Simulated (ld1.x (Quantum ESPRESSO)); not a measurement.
# Pseudopotential generation for uranium (U): TM, BLYP, fully relativistic.

ld1.x (Quantum ESPRESSO) 7.5 input, shortened:

```
&input
   title='U', zed=92., rel=2, dft='BLYP', iswitch=3,
   config='[Rn] 5f3 6d0 7s0 7p0', rel_dist='average'
 /
 &inputp
   pseudotype=2, tm=.true., lloc=1,
   nlcc=.true., new_core_ps=.true., rcore=1.10
 /
4
6S  1  0   2.00   0.00  1.65  1.65  0.0
6D  3  2   0.00   0.00  3.75  3.75  0.0
5F  4  3   3.00   0.00  1.25  1.25  0.0
6P  2  1   6.00   0.00  3.10  3.10  0.0
 &test
   configts(1)='5f3 6s2 6p6 6d0 7s0 7p0'
 /
```

Open shells are filled in proportion to 2j + 1 (rel_dist='average').

All-electron outer shells of the reference configuration (BLYP, scalar-relativistic, ld1.x):

```json
{"shell": "5p", "level (eV)": "-229.61", "outermost node (bohr)": "0.41", "outermost maximum (bohr)": "0.71"}
{"shell": "5d", "level (eV)": "-121.37", "outermost node (bohr)": "0.43", "outermost maximum (bohr)": "0.80"}
{"shell": "6s", "level (eV)": "-70.30", "outermost node (bohr)": "0.78", "outermost maximum (bohr)": "1.35"}
{"shell": "6p", "level (eV)": "-45.31", "outermost node (bohr)": "0.89", "outermost maximum (bohr)": "1.61"}
{"shell": "5f", "level (eV)": "-25.52", "outermost node (bohr)": "0.44", "outermost maximum (bohr)": "1.05"}
{"shell": "6d", "level (eV)": "-22.25", "outermost node (bohr)": "1.07", "outermost maximum (bohr)": "2.21"}
{"shell": "7s", "level (eV)": "-22.08", "outermost node (bohr)": "1.72", "outermost maximum (bohr)": "3.09"}
{"shell": "7p", "level (eV)": "-16.21", "outermost node (bohr)": "2.10", "outermost maximum (bohr)": "3.77"}
```

What the tests gave:

| Quantity | Value |
| --- | --- |
| Configuration tests | 6 of 7 tests not solved or not reliable; not counted: 5f3 6s2 6p6 6d0 7s2 7p0 (solver errors, printed error -1235 eV); 5f3 6s1 6p6 6d1 7s2 7p0 (solver errors, printed error -1164 eV); 5f3 6s2 6p6 6d1 7s2 7p0 (an occupied level unbound or not found, printed error -1163 eV); 3 more |

An occupied level of the Bessel-basis test differs from the generator's by 1.26 Ry, so cutoffs and ghosts were not judged. The potential misses its own reference levels by up to 6.4 eV, so it is not fit for use.

Generation and tests took about 12 s on one core of a shared server CPU.
